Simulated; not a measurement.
Input:
A basis named .json is the Basis Set Exchange file of that set.

Input:
```yaml
crystal:
  periodic: [false, false, false]
  atoms:
    - {symbol: Ge, position_ang: [-0.00794673, 0.00413188, 0.72662065]}
    - {symbol: Cl, position_ang: [1.09912663, 1.29182120, -0.67930737]}
    - {symbol: Cl, position_ang: [-1.08416808, -1.29959887, -0.68844914]}
basis:
  gaussian:
    orbitals: def2-TZVPPD.json
magnetization: {spin_polarized: true, initial_magnetization: 2}
correlation: {method: ccsd_t, electrons: outside_noble_gas}
```

Question: What final total energy does it print?

Answer: -2994.91339 Eh (CCSD(T)/def2-TZVPPD). The basis has 156 functions.

This state (charge 0, triplet) is run at the relaxed geometry of the species with charge 0 and multiplicity 1, and is a spin state other than that species' own.
